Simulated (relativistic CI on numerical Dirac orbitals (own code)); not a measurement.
# Line list: Electric-dipole lines, Pa XXXII

Method of calculation: Dirac-Coulomb-Breit CI, KLI orbitals optimised for each configuration, a model potential for QED, unscaled Slater integrals (own radial code, finite nucleus).

CI space (outside the closed core [Kr]): 4d10.4f14, 4d10.4f13.5s, 4d10.4f12.5s2, 4d10.4f13.5p, 4d10.4f12.5s.5p, 4d10.4f12.5p2, 4d10.4f13.5d, 4d10.4f12.5s.5d, 4d9.4f13.5s2, 4d10.4f12.5p.5d, 4d9.4f14.5s, 4d10.4f13.5f, 4d9.4f13.5s.5p, 4d10.4f13.6s, 4d10.4f12.5d2, 4d9.4f14.5p. Levels of other configurations are missing.

```csv
λ vac (Å),Lower,Upper,A (s⁻¹),gf,Branching (%)
70.131,4d10.4f13.5p 3G_3 [8],4d10.4f13.5d 3G°_3 [87],4.06e+11,2.10e+00,52.3
70.213,4d10.4f13.5p 3D_3 [6],4d10.4f13.5d 3G°_4 [78],3.13e+11,2.08e+00,38.9
70.506,4d10.4f13.5p 3G_4 [7],4d10.4f13.5d 3G°_4 [78],4.45e+11,2.99e+00,55.3
70.593,4d10.4f13.5p 3D_3 [6],4d10.4f13.5d 3F°_3 [76],5.39e+11,2.82e+00,73.4
71.325,4d10.4f13.5p 3G_3 [8],4d10.4f13.5d 3H°_4 [83],7.53e+11,5.17e+00,94.7
71.365,4d10.4f13.5p 3G_4 [7],4d10.4f13.5d 3H°_5 [75],7.40e+11,6.21e+00,95.5
71.368,4d10.4f13.5p 3F_2 [9],4d10.4f13.5d 3F°_2 [84],5.47e+11,2.09e+00,73.4
71.870,4d10.4f13.5p 3D_3 [6],4d10.4f13.5d 3P°_2 [74],5.76e+11,2.23e+00,94.9
85.661,4d10.4f12.5s2 1I_6 [26],4d10.4f12.5s.5p 1I°_6 [191],5.97e+11,8.54e+00,99.9
86.298,4d10.4f12.5s2 3H_6 [18],4d10.4f12.5s.5p 3H°_6 [130],4.10e+11,5.95e+00,99.7
86.460,4d10.4f12.5s2 3H_5 [21],4d10.4f12.5s.5p 3H°_5 [168],5.33e+11,6.57e+00,99.3
86.706,4d10.4f12.5s2 1D_2 [29],4d10.4f12.5s.5p 1F°_3 [198],5.28e+11,4.17e+00,93.2
86.735,4d10.4f12.5s2 3H_4 [28],4d10.4f12.5s.5p 3H°_4 [194],5.40e+11,5.48e+00,99.1
86.773,4d10.4f12.5s2 3F_3 [23],4d10.4f12.5s.5p 3G°_4 [174],4.01e+11,4.08e+00,73.1
86.815,4d10.4f12.5s2 1D_2 [20],4d10.4f12.5s.5p 1F°_3 [150],4.69e+11,3.71e+00,88.5
86.870,4d10.4f12.5s2 3P_2 [25],4d10.4f12.5s.5p 3D°_3 [185],4.75e+11,3.76e+00,86.6
86.926,4d10.4f12.5s2 3F_4 [22],4d10.4f12.5s.5p 1G°_4 [171],3.35e+11,3.42e+00,76.7
86.951,4d10.4f12.5s2 3F_4 [22],4d10.4f12.5s.5p 3H°_5 [170],2.78e+11,3.46e+00,97.8
87.296,4d10.4f12.5s2 3H_4 [28],4d10.4f12.5s.5p 3I°_5 [193],5.23e+11,6.58e+00,96.8
87.422,4d10.4f12.5s2 3H_6 [18],4d10.4f12.5s.5p 3I°_7 [122],4.54e+11,7.81e+00,100.0
87.666,4d10.4f12.5s2 3F_4 [22],4d10.4f12.5s.5p 3D°_3 [166],4.19e+11,3.38e+00,90.5
87.690,4d10.4f12.5s2 1I_6 [26],4d10.4f12.5s.5p 1K°_7 [186],5.12e+11,8.85e+00,100.0
87.755,4d10.4f12.5s2 3H_5 [21],4d10.4f12.5s.5p 3I°_6 [157],4.10e+11,6.15e+00,99.8
87.801,4d10.4f12.5s2 3F_4 [22],4d10.4f12.5s.5p 3G°_5 [164],2.54e+11,3.23e+00,94.9
88.151,4d10.4f12.5s2 3H_5 [21],4d10.4f12.5s.5p 3G°_4 [154],4.19e+11,4.39e+00,87.0
88.185,4d10.4f12.5s2 1I_6 [26],4d10.4f12.5s.5p 1H°_5 [184],4.50e+11,5.77e+00,94.9
88.208,4d10.4f12.5s2 3H_6 [18],4d10.4f12.5s.5p 3G°_5 [118],3.21e+11,4.12e+00,85.1
89.077,4d10.4f13.5s 3F°_4 [2],4d10.4f13.5p 3F_4 [13],2.21e+11,2.36e+00,60.4
89.220,4d10.4f13.5s 3F°_2 [4],4d10.4f13.5p 3F_3 [17],1.56e+11,1.30e+00,42.8
89.627,4d10.4f13.5s 3F°_3 [3],4d10.4f13.5p 3F_4 [13],1.43e+11,1.55e+00,39.1
89.714,4d10.4f13.5s 1F°_3 [5],4d10.4f13.5p 3F_3 [17],2.08e+11,1.76e+00,57.0
89.954,4d10.4f13.5s 3F°_2 [4],4d10.4f13.5p 3F_2 [16],2.80e+11,1.70e+00,79.0
90.597,4d10.4f13.5s 3F°_3 [3],4d10.4f13.5p 1F_3 [12],2.73e+11,2.35e+00,78.2
91.121,4d10.4f13.5s 3F°_4 [2],4d10.4f13.5p 3G_5 [10],3.47e+11,4.75e+00,100.0
91.165,4d10.4f13.5s 1F°_3 [5],4d10.4f13.5p 3G_4 [15],3.44e+11,3.85e+00,98.9
91.563,4d10.4f13.5s 3F°_3 [3],4d10.4f13.5p 1D_2 [11],3.27e+11,2.05e+00,98.7
92.232,4d10.4f13.5s 3F°_2 [4],4d10.4f13.5p 3D_1 [14],3.27e+11,1.25e+00,100.0
104.79,4d10.4f13.5p 1F_3 [12],4d10.4f13.5d 1F°_3 [90],1.93e+11,2.22e+00,55.4
104.80,4d10.4f13.5p 1F_3 [12],4d10.4f13.5d 3F°_4 [89],1.55e+11,2.30e+00,47.0
105.47,4d10.4f13.5p 3F_3 [17],4d10.4f13.5d 3G°_4 [98],2.37e+11,3.55e+00,71.6
105.58,4d10.4f13.5p 3G_5 [10],4d10.4f13.5d 3H°_6 [85],3.26e+11,7.08e+00,99.9
105.60,4d10.4f13.5p 3G_4 [15],4d10.4f13.5d 3H°_5 [95],3.24e+11,5.96e+00,99.6
105.69,4d10.4f13.5p 3F_4 [13],4d10.4f13.5d 3G°_5 [91],2.27e+11,4.18e+00,68.8
106.13,4d10.4f13.5p 3F_4 [13],4d10.4f13.5d 3F°_4 [89],1.52e+11,2.30e+00,45.9
185.63,4d10.4f13.5s 3F°_4 [2],4d10.4f13.5p 3D_3 [6],3.08e+10,1.11e+00,78.5
```

Terms are leading LS components. Brackets give the number of a level in order of energy, since labels repeat. The list gives strong lines, with weight on those to low levels, without lines whose two gauges differ by over a factor of 2.5, among the lowest 200 of 1948 levels, so that lines to higher ones, which can be the strongest, are missing. Levels whose partners in the same complex of configurations lie outside the list can be far off, and so can their lines. Rates are taken at the computed energies, electric ones in the length gauge.

At this charge energies of transitions that change n are usually good to better than 1 %, and those within a shell (Δn = 0) to a few per cent.

LS names give the leading component of a level, which can be under half, so a name can repeat, a term be missing and a line seem to break the LS rules.

Cost: the run behind this took 1.3 s of wall time on one thread (processor not recorded).
